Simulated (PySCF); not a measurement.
BHClBr, SMILES ClBBr. Heavy atoms are numbered as in [BH:1]([Cl:3])[Br:4]. Hydrogens are named by the atom that carries them.

Geometry: PBE-D3(BJ)/def2-TZVP.

Calculation: r2SCAN/def2-TZVPD in PySCF.

Mulliken values depend strongly on the basis, most of all with diffuse functions as here. ESP charges are fitted to the potential on shells at 1.4 to 2.0 van der Waals radii. Atomic charges (e), one atom of each kind:

```
atom       IAO  ESP fit  meta-Löwdin  Mulliken
-------  -----  -------  -----------  --------
B1 (BH)  -0.02     0.09         0.02      0.39
H on B1   0.03     0.01         0.03      0.03
Cl3      -0.02    -0.04        -0.02     -0.22
Br4       0.01    -0.05        -0.03     -0.19
```
